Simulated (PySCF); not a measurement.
Compound: C₆H₁₁F₃SeSi.
Numbering: `[CH3:1][Si@@H:2]([SeH:3])[C@@H:4]1[CH2:5][CH2:6][C@@H:7]1[C:8]([F:9])([F:10])[F:11]`

Definitions: NICS(0) = −σiso at the ring centroid; NICS(1) = −σiso and NICS(1)zz = −σzz at ±1 Å along the ring normal z. Level: GIAO B97-2/pcSseg-1 (PySCF, non-relativistic, gas phase) on the PBE0-D3(BJ)/def2-SVP geometry, one conformer. Spin–orbit coupling is left out although an atom past zinc is present.

Ring bond lengths (Å): C4–C5 1.553, C5–C6 1.538, C6–C7 1.537, C7–C4 1.547.

Give the NICS values of each ring in ppm.

```tsv
ring	type	NICS(0)	NICS(1), two faces	NICS(1)zz, two faces	rms pucker (Å)	centre to ring atoms, mean (Å)
C4–C5–C6–C7	4-membered carbocycle; formal bonds all single	-3.2	-0.8 / -1.9	1.4 / 0.0	0.12	1.09
```

What can be read from them?

- C4–C5–C6–C7: mean NICS(1)zz 0.7 ppm, near zero. C4, C5, C6, C7 have four or more neighbours, so the value isn't read as a sign of a π ring current. A hydrogen on C7, outside the ring, lies only 1.42 Å from a NICS(1) probe, which then mostly feels that atom.

What is the mean of the two in-plane components of NICS at the first NICS(1) probe listed for ring C4–C5–C6–C7, 1 Å off the ring?

The isotropic value is a third of the trace: (3 × -0.8 − (1.4))/2 = -1.9 ppm.

How shielded are the nuclei of the rings and their hydrogens (means over atoms taken as equivalent)?

| atoms | environment | σ isotropic (ppm) |
| --- | --- | --- |
| C4 | sp3 carbon bound to silicon | 160.1 |
| C5 | four-membered-ring carbon | 163.7 |
| C6 | four-membered-ring carbon | 160.7 |
| C7 | four-membered-ring carbon | 143.0 |
| H on C4 | methine hydrogen | 29.78 |
| H on C5 | methylene hydrogen | 29.27 |
| H on C5 | methylene hydrogen | 29.52 |
| H on C6 | methylene hydrogen | 29.51 |
| H on C6 | methylene hydrogen | 28.68 |
| H on C7 | methine hydrogen | 28.52 |

How do the values depend on the level or the medium?

```tsv
level	NICS(0), C4–C5–C6–C7	mean NICS(1)zz, C4–C5–C6–C7
B97-2/pcSseg-1, gas	-3.2	0.7
PBE0/pcSseg-1, gas	-3.3	0.7
```

The geometry is the same throughout.

Shape of the structure used: `[CH3:1][Si@@H:2]([SeH:3])[C@@H:4]1[CH2:5][CH2:6][C@@H:7]1[C:8]([F:9])([F:10])[F:11]`: C1–Si2–C4–C5 -76°, C6–C7–C8–F9 -54°, H–Se3–Si2–C1 10°.

Wall-clock times with 22 atoms in the input: B97-2/pcSseg-1 NMR shielding, 39 s; PBE0/pcSseg-1 NMR shielding, 44 s. They ran on 2 threads of AMD EPYC 7B13. Each time covers all that its run computed. The hosts were shared with other jobs, which can slow a run.
